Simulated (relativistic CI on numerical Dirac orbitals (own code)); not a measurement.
Calculated at this level of theory: Dirac-Coulomb-Breit CI, KLI orbitals optimised for each configuration, model QED (radiative potential, 1s self-energy scaled to tabulated hydrogen-like ionisation energies), unscaled Slater integrals (own radial code, finite nucleus).

Configuration list (outside the closed core [Ne]): 3s2 3p6 3d10, 3s2 3p6 3d9 4s, 3s2 3p6 3d9 4p, 3s2 3p6 3d9 4d, 3s2 3p5 3d10 4s, 3s2 3p6 3d9 4f, 3s2 3p5 3d10 4p, 3s2 3p6 3d8 4s2, 3s2 3p5 3d10 4d, 3s2 3p6 3d8 4s 4p, 3s 3p6 3d10 4s, 3s2 3p6 3d9 5s, 3s2 3p5 3d10 4f, 3s2 3p6 3d8 4p2, 3s2 3p6 3d8 4s 4d, 3s2 3p6 3d9 5p, 3s2 3p5 3d9 4s2, 3s 3p6 3d10 4p, 3s2 3p6 3d8 4p 4d, 3s2 3p6 3d9 5d, 3s2 3p6 3d9 5f, 3s2 3p5 3d9 4s 4p, 3s2 3p6 3d9 5g, 3s2 3p6 3d8 4d2, 3s 3p6 3d10 4d, 3s2 3p5 3d9 4p2, 3s2 3p5 3d9 4s 4d, 3s 3p6 3d10 4f, 3s 3p6 3d9 4s2, 3s2 3p5 3d10 5s, 3s2 3p4 3d10 4s2, 3s2 3p6 3d9 6s, 3s2 3p5 3d9 4p 4d, 3s2 3p6 3d9 6p, 3s2 3p5 3d10 5p, 3s2 3p6 3d9 6d. Levels of other configurations are missing.

At this charge energies of transitions that change n are usually good to better than 1 %, and those within a shell (Δn = 0) to a few per cent.

Outline of the computed level scheme of At LVIII. Lowest level of each configuration: 3s2 3p6 3d10 1S_0 at 0.00 eV; 3s2 3p6 3d9 4s 3D_3 at 2234.72 eV; 3s2 3p6 3d9 4p 3P°_2 at 2359.45 eV; 3s2 3p6 3d9 4d 3P_1 at 2752.13 eV; 3s2 3p5 3d10 4s 3P°_2 at 2832.52 eV; 3s2 3p5 3d10 4p 3P_1 at 2958.48 eV; 3s2 3p6 3d9 4f 3P°_0 at 2985.46 eV.

Some strong electric-dipole decays among the lowest 45 levels: 3s2 3p5 3d10 4s 1P°_1 → 3s2 3p6 3d10 1S_0 (4.6e+13 s⁻¹); 3s2 3p6 3d9 4p 1P°_1 → 3s2 3p6 3d10 1S_0 (2.6e+13 s⁻¹); 3s2 3p6 3d9 4p 3D°_1 → 3s2 3p6 3d10 1S_0 (1.6e+13 s⁻¹); 3s2 3p5 3d10 4p 3P_1 → 3s2 3p6 3d9 4p 3P°_2 (3.4e+12 s⁻¹); 3s2 3p5 3d10 4s 1P°_1 → 3s2 3p6 3d9 4s 1D_2 (3.3e+12 s⁻¹); 3s2 3p5 3d10 4s 3P°_2 → 3s2 3p6 3d9 4s 3D_3 (3.0e+12 s⁻¹); 3s2 3p5 3d10 4p 3D_2 → 3s2 3p6 3d9 4p 3F°_3 (2.9e+12 s⁻¹); 3s2 3p6 3d9 4p 3P°_1 → 3s2 3p6 3d10 1S_0 (2.3e+12 s⁻¹).

LS names give the leading component of a level, which can be under half, so a name can repeat, a term be missing and a line seem to break the LS rules.

The run behind this needed 6.2 s of wall time on one thread (processor not recorded).
